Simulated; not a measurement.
Reactions of GeH6O2Si2 (`[SiH3][O][Ge][O][SiH3]`).

Isolated molecules relaxed with PBE0-D4/def2-TZVP; ΔE leaves out vibrations. CCSD(T)/CBS adds triple-zeta CCSD(T) − MP2 to the extrapolated MP2 energy (def2 sets, frozen cores). This one scheme is used for every species, atoms too. DFT in def2-TZVPP. Open shells (•) are unrestricted, without spin–orbit coupling. Spin–orbit coupling would lower the free atoms: a little for O, Si; clearly for Ge. Elements past krypton have def2 core potentials. For Cd, Ge outer-core shells are correlated without core-valence functions, so the limit isn't a true one: a few kJ/mol of doubt a bond, and 10 to 20 or more in all where bonds break to atoms. Scalar relativity is left out up to krypton. One conformer a species, not always the lowest.

```tsv
reaction	ωB97M-V (kJ/mol)	PBE0-D4 (kJ/mol)	MP2/CBS(def2) (kJ/mol)
`[SiH3][O][Ge][O][SiH3]` + `N[SiH](N)N` → `N[SiH](N)N[SiH3]` + `[OH][Ge][O][SiH3]`	40	37	42
`[SiH3][O][Ge][O][SiH3]` + `O[B](F)[GeH3]` → `O[B](F)[GeH2][SiH3]` + `[OH][Ge][O][SiH3]`	76	61	78
`[SiH3][O][Ge][O][SiH3]` + NH₃ → `[NH2][Ge][O][SiH3]` + silanol	41	38	40
`[SiH3][O][Ge][O][SiH3]` + `N[SiH2][SiH2]Cl` → `[SiH3]N[SiH2][SiH2]Cl` + `[OH][Ge][O][SiH3]`	43	39	44
`[SiH3][O][Ge][O][SiH3]` + `N=CO` → `O/C=N/[SiH3]` + `[OH][Ge][O][SiH3]`	48	45	49
`[SiH3][O][Ge][O][SiH3]` + H₂O → `[OH][Ge][O][SiH3]` + silanol	11	12	17
`[SiH3][O][Ge][O][SiH3]` + `[OH][Cd][Cl]` → `[SiH3][O][Cd][Cl]` + `[OH][Ge][O][SiH3]`	-10	-8	-7
`[SiH3][O][Ge][O][SiH3]` + CH₄ → `[CH3][Ge][O][SiH3]` + silanol	138	132	138
`[SiH3][O][Ge][O][SiH3]` + H₂S → `[SiH3]S` + `[OH][Ge][O][SiH3]`	42	33	42
`[SiH3][O][Ge][O][SiH3]` → Ge• + 6 H• + 2 O• + 2 Si•	3741	3659	3812
```

Question: Give the CCSD(T)/CBS values in the same order. (An estimate is asked.)

Answer: Computed: 43, 75, 40, 44, 51, 17, -7, 135, 44, 3762 kJ/mol.

Largest T1 diagnostic: 0.015, for `[OH][Cd][Cl]`.

Wall-clock times of runs on species here (3 to 14 atoms): PBE0-D4/def2-TZVPP single point (20 runs), 0.2 to 10 s each on 2 to 4 threads, plus one NVIDIA H100 GPU for one of the runs; PBE0-D4/def2-TZVP vibrational analysis (18 runs), 0.8 s to 7.9 min each on 2 to 4 threads, plus one NVIDIA H100 GPU for one of the runs. They ran on various AMD EPYC, Arm Neoverse and Intel Xeon processors (where recorded). Some hosts and some GPUs were shared with other jobs. The program was a development build.
